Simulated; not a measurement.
These are B3LYP-D3(BJ)/def2-SVP // PBE-D3(BJ)/def2-SVP values and carry that method's errors. Gas-phase values, no solvent. One relaxed conformer stands for a flexible species; it need not be the lowest. B3LYP has the VWN-RPA correlation part, as in Gaussian.  In the def2 sets, heavy atoms carry core potentials.

Reference species: football cage [(HSn)11(allylSn)O14(OH)6]2+, five-coordinate site (charge +2, multiplicity 1).

vertical electron affinity (Delta-SCF): 6.54 eV
HOMO: -11.59 eV

Changed species: football cage [(HSn)11(n-butylSn)O14(OH)6]2+, five-coordinate site (Y = n-butyl; the reference has Y = allyl).

What does the change do to the vertical electron affinity (Delta-SCF) and HOMO?

the vertical electron affinity (Delta-SCF) decreases by 0.05 eV, to 6.49 eV; the HOMO falls by 1.03 eV, to -12.62 eV.
